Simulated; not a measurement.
`[F][GeH2][CH2][GeH3]` + `F[SiH2]F` → `F[SiH](F)[GeH3]` + `[CH3][GeH2][F]`  (formal exchange of groups at a Ge–C bond)

Gas-phase electronic energies from the program, PBE0-D4/def2-TZVP geometries. CCSD(T)/CBS is the MP2 limit (def2-TZVPP, def2-QZVPP) plus CCSD(T) − MP2 in def2-TZVPP, frozen cores. This one scheme is used for every species. Functionals use def2-TZVPP. For Ge outer-core shells are correlated without core-valence functions, which leaves a few kJ/mol of doubt a bond. Scalar relativity is left out up to krypton. Each species was taken in one conformer, which may not be the lowest.

CCSD(T)/CBS gives -0.13 eV.

Another level gave -0.10 eV. Which?
A. PBE0/def2-TZVPP
B. PBE/def2-TZVPP
C. CCSD(T)/def2-TZVPP
D. ωB97X-V/def2-TZVPP

C. CCSD(T)/def2-TZVPP -0.10, ωB97X-V -0.20, PBE0 -0.29, PBE -0.34 eV.

Largest T1 diagnostic among the species: 0.012.

From PBE to PBE0 (25 % exact exchange), in def2-TZVPP and without D4, ΔE moves by +0.05 eV.

CCSD(T)/CBS has its own doubt, a few kJ/mol and more with outer-core shells, so smaller differences from it don't rank the levels.

Wall-clock times of runs on species here (5 to 11 atoms): PBE0-D4/def2-TZVPP single point (4 runs), 0.6 to 6 s each; PBE0-D4/def2-TZVP vibrational analysis (3 runs), 4.1 to 66 s each. They ran on 2 to 4 threads of various AMD EPYC, Arm Neoverse and Intel Xeon processors (where recorded). Some hosts were shared with other jobs. The program was a development build.
